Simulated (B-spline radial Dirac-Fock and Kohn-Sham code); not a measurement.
X-ray lines that fill the L2 vacancy in Ra⁷⁺

System: the Ra⁷⁺ ion, [Xe] 4f14 5d10 6s2 6p1.

Input of the calculation (task.json; shells as n, l, electrons):

```json
{"items": [{
  "Z": 88,
  "q": 7,
  "cfg": [[1, 0, 2], [2, 0, 2], [2, 1, 6], [3, 0, 2], [3, 1, 6], [3, 2, 10], [4, 0, 2], [4, 1, 6], [4, 2, 10], [4, 3, 14], [5, 0, 2], [5, 1, 6], [5, 2, 10], [6, 0, 2], [6, 1, 1]],
  "A": 226,
  "rrms": 5.7211,
  "do": ["binding", "quiet", "decay"],
  "holes": ["K", "L1", "L2", "L3", "M1", "M2", "M3", "M4", "M5", "N1", "N2", "N3", "N4", "N5", "N6", "N7"]
}]}
```

Run with: `python xray_run.py task.json out`

The computed values come from a radial B-spline solver: independent-particle radiative and Coulomb Auger rates from relativistic LDA hole-state orbitals, with Dirac-Fock energies.

| line | multipole | energy (eV) | rate (s⁻¹) | share (%) |
| --- | --- | --- | --- | --- |
| L2-M1 | E1 | 13655.1 | 1.07e+14 | 2.08 |
| L2-M3 | E2 | 14693.0 | 5.05e+12 | 0.0982 |
| L2-M4 | E1 | 15234.1 | 3.97e+15 | 77.2 |
| L2-N1 | E1 | 17269.8 | 2.87e+13 | 0.558 |
| L2-N3 | E2 | 17600.4 | 1.48e+12 | 0.0287 |
| L2-N4 | E1 | 17843.8 | 8.60e+14 | 16.7 |
| L2-N6 | E2 | 18198.2 | 4.73e+12 | 0.0920 |
| L2-O1 | E1 | 18229.5 | 7.10e+12 | 0.138 |
| L2-O4 | E1 | 18415.8 | 1.56e+14 | 3.03 |
| L2-P1 | E1 | 18465.3 | 1.67e+12 | 0.0325 |

The listed lines hold 100.0 % of the radiative rate. The radiative width is 3.39 eV in the length form and 3.47 eV in the velocity form; the two differ because the transition energies are not eigenvalue differences of the potential that gave the orbitals.
